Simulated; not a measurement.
Two structures of CH6OSSi, closed shell, reached by relaxing down either side of one saddle point (PBE0-D4/def2-TZVP). Energies are electronic, without zero-point energy. Program: an electronic-structure code. Basis: def2-TZVPP and def2-QZVPP. Cores are frozen in the correlated methods. Extrapolation: Hartree–Fock as exp(−7.88 √X), correlation as X^−2.97. First:

| atom | x (Å) | y (Å) | z (Å) |
| --- | --- | --- | --- |
| Si1 | -0.2090 | 0.0518 | -0.5797 |
| S2 | 1.2195 | 1.5887 | -1.0066 |
| O3 | 0.3519 | -1.4406 | -0.9891 |
| H4 | 0.7487 | -1.5303 | -1.8572 |
| H5 | -1.3636 | 0.4559 | -1.4251 |
| C6 | -0.6499 | -0.0493 | 1.2162 |
| H7 | 2.1255 | 1.1444 | -0.1181 |
| H8 | -1.0737 | 0.8957 | 1.5609 |
| H9 | 0.2337 | -0.2730 | 1.8184 |
| H10 | -1.3829 | -0.8432 | 1.3804 |

Second:

```
10
angstrom
Si -0.4986 -0.5187 -0.4737
S 1.4017 1.1348 -0.9629
O 0.1769 -1.8201 -0.9052
H 1.5162 0.5515 -2.1687
H -1.4470 0.2222 -1.3611
C -0.7909 -0.0204 1.2953
H 2.2488 0.2499 -0.4072
H -0.9761 1.0526 1.3884
H 0.0474 -0.3052 1.9339
H -1.6784 -0.5464 1.6612
```

**Question.** Which bonds change from the first to the second?

**Answer.** CH₆OSSi ([CH3][SiH]([OH])[SH]) → CH₄OSi ([CH3][SiH][O]) + H₂S (still joined by a long Si–S bond); bonds formed: S2–H4; bonds broken: O3–H4; bonds weakened to dative contacts: Si1–S2.

**Question.** Give the saddle point's structure and its height above each. (An estimate is asked for; the value comes from the calculation.)

**Answer.** The calculation gives: 53.94 kcal/mol above the first and 3.44 kcal/mol above the second (CCSD(T) at an estimated basis limit (MP2 extrapolated from triple and quadruple zeta, plus CCSD(T) − MP2 in triple zeta)).
Si1  (-0.512, -0.341, -0.579)
S2  (1.388, 1.079, -1.282)
O3  (0.228, -1.555, -1.193)
H4  (1.368, -0.305, -1.599)
H5  (-1.601, 0.361, -1.315)
C6  (-0.694, -0.058, 1.246)
H7  (2.072, 0.861, -0.146)
H8  (-0.910, 0.990, 1.469)
H9  (0.198, -0.374, 1.790)
H10  (-1.536, -0.657, 1.609)
(Å)

The T1 diagnostic stays at or below 0.016.

Labels in which every atom is bracketed show which atoms are joined, not bond orders.

For scale, one of the runs: CCSD(T)/def2-TZVPP, 230 basis functions, launched by `dft run in.yaml --threads 4 --pin off --events-out ev --progress --plain --max-ram 9574MiB`. Time: 69 s of wall clock on 4 CPU threads of an Arm Neoverse V2; the host was shared. Peak host memory: 3.7 GiB.
